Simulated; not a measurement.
Program: an electronic-structure code.

Input file:

```yaml
crystal:
  periodic: [false, false, false]
  atoms:
    - { symbol: Ga, position_ang: [-0.015794, -0.016017, -0.053065] }
    - { symbol: O, position_ang: [-0.016659, -0.10786, 1.749321] }
    - { symbol: H, position_ang: [-0.885388, -0.604547, 1.736666] }
    - { symbol: H, position_ang: [1.011544, 0.60426, -1.018625] }
    - { symbol: H, position_ang: [0.134206, 0.083983, -0.053065] }
basis:
  gaussian: { orbitals: def2-SVP }
hamiltonian:
  xc: cam_b3lyp
  dispersion: d4
md:
  timestep: 0.25
  n_steps: 25
  ensemble: nvt_langevin
  temperature: 300.0
  initial_velocities: maxwell_boltzmann
  seed: 930088
  friction: 0.05
```

Run as:

```bash
$ dft run input.yaml --threads 1 --pin off --max-ram 2048MiB --backend cpu --events-out ev --progress --plain --runs-dir out
```

**Question.** What happens when this is run, and what is wrong with the input?

**Answer.** The last atom was typed 0.18 Å from the first. The program accepted the input, but its numbers aren't properties of this system. The run went to its last step.

```
md step     0: t =     0.00 fs  T =   240.0 K  F+E_penalty+E_count = -53620.77092181 eV  E_kin = 0.155112 eV  (28 SCF iters)
md step     1: t =     0.25 fs  T = 8997613.8 K  F+E_penalty+E_count = -54464.07547087 eV  E_kin = 5815.157738 eV  (41 SCF iters)
[... lines left out ...]
Total energy: -54459.92009063 eV, -2001.3651490708 hartree
Atom 0 at    -0.698749    -0.465618    -0.049516 Å, force     2.899706     1.618578     0.217266 eV/Å
Atom 1 at    -0.037680    -0.116793     1.694118 Å, force    -3.316208    -1.463846    -1.181041 eV/Å
Atom 2 at    -0.930003    -0.461022     2.046191 Å, force     1.937483     0.785294     0.587010 eV/Å
Atom 3 at     0.898754     0.522560    -0.975194 Å, force    -1.519799    -0.939240     0.376776 eV/Å
Atom 4 at    47.539987    31.636240     0.050402 Å, force    -0.001182    -0.000786    -0.000010 eV/Å
Dipole moment:    -3.495319    -2.235080    -0.123192 e Å
```

Cost: the CAM-B3LYP-D4/def2-SVP dynamics run behind this (5 atoms in its input) took 43 s on one thread of Arm Neoverse V1, with a peak memory of 0.12 GiB. The host was shared, so the time is rough. The program was a development build.
